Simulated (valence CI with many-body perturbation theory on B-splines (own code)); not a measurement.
Basis-set convergence for Lv XIV

Computed by configuration interaction combined with many-body perturbation theory (CI+MBPT): three valence electrons over a frozen Dirac-Fock core [Rn] 5f14, radial functions for each j: 7 s, 7 p, 8 d, 6 f, 4 g, 1 h, with the one-electron correlation potential Σ1, the two-electron term Σ2, the three-electron term Σ3, Breit, model QED; selected CI, second order for the rest, scaled by the run's own slope (own B-spline code, finite nucleus).

No measured levels were compared; by estimate terms of the open shell hold to 2 to 4 % of their energy, and close levels can change places. The list stops below the first excitations out of the core. The start configuration was taken from a lighter ion of the sequence.

The reference run has the lowest level (6d3/2^3) J=3/2 and an ionisation energy of 224.389 eV. Its largest variational space holds 6917 state functions.

Levels are named by their leading jj configuration (3d3/2^4 stands for four electrons in 3d with j = 3/2), which in mixed levels can hold well under half, so a name can repeat and another be missing. Letters in brackets count levels of one name in rising energy.

Changed runs:
A. basis 6 s, 6 p, 5 d, 5 f, 1 g
B. basis 5 s, 5 p, 4 d, 4 f

Excitation energies of the reference run in cm⁻¹, and shifts in cm⁻¹:

```tsv
Level	Reference	A	B
(6d3/2^2 6d5/2) J=5/2 [a]	52961	-160	-451
(6d3/2^2 6d5/2) J=3/2	59312	-94	-33
(6d3/2^2 6d5/2) J=7/2	64662	-17	+298
(6d3/2^2 6d5/2) J=1/2	64957	-50	+195
(6d3/2^2 6d5/2) J=9/2	65595	+51	+661
(6d3/2^2 6d5/2) J=5/2 [b]	90055	+142	+945
(6d3/2 6d5/2^2) J=7/2 [a]	116619	-126	-143
(6d3/2 6d5/2^2) J=9/2	122035	-82	+173
(6d3/2 6d5/2^2) J=3/2 [a]	126441	-60	+45
(6d3/2 6d5/2^2) J=1/2	128337	-46	+274
(6d3/2 6d5/2^2) J=5/2 [a]	131836	-10	+521
(6d3/2 6d5/2^2) J=11/2	133143	+86	+1130
Ionisation energy (eV)	224.389	-0.044	-0.111
```

Cost: 3 timed runs behind this took 61 to 76 s of wall time each, on one thread of Arm Neoverse V2. The hosts were shared, so the times are rough.
